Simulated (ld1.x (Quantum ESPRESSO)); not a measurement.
**PBE TM dataset for astatine (At), fully relativistic all-electron reference.**

* Element: astatine
* Generator: ld1.x (Quantum ESPRESSO) 7.5
* Type: norm-conserving Troullier–Martins (Kleinman–Bylander form)
* Functional: PBE
* Relativity: fully relativistic
* Frozen core: [Xe] 4f14
* Valence charge: 17
* Reference configuration: 5d10 6s2 6p5
* Partial waves: 6s (bound): rc 1.75 bohr; 6p (bound): rc 2.15 bohr; 5d (bound): rc 1.75 bohr
* Local potential: all-electron potential smoothed inside 1.40 bohr (lloc = -1)
* Core correction: Bessel-smoothed model core, default radius (core density twice the valence density)

Open shells are filled in proportion to 2j + 1 (rel_dist='average').

Calculated quality:

* Cutoffs needed: 70 Ry and 100 Ry (the cutoffs (Ry, on a coarse ladder) from which the occupation-weighted sum of valence levels, in a spherical-Bessel basis at the reference potential, stays within 10 and 1 mRy of its value at 400 Ry)
* Ghost test: ghost states, extra bound levels that the all-electron valence spectrum of the same l lacks: s at -188.4 eV, p3/2 at -68.0 eV, p1/2 at -46.9 eV; a true bound ghost makes a file unfit for plane-wave use (spherical-Bessel basis up to 400 Ry, 20 bohr box)
* Configuration tests: 2 of 7 tests not solved or not reliable; not counted: 5d9 6s2 6p6 (solver errors, printed error -2581 eV); 5d9 6s2 6p5 (solver errors, printed error -2567 eV)

Generation and tests took about 3.6 s on one core of a shared server CPU.
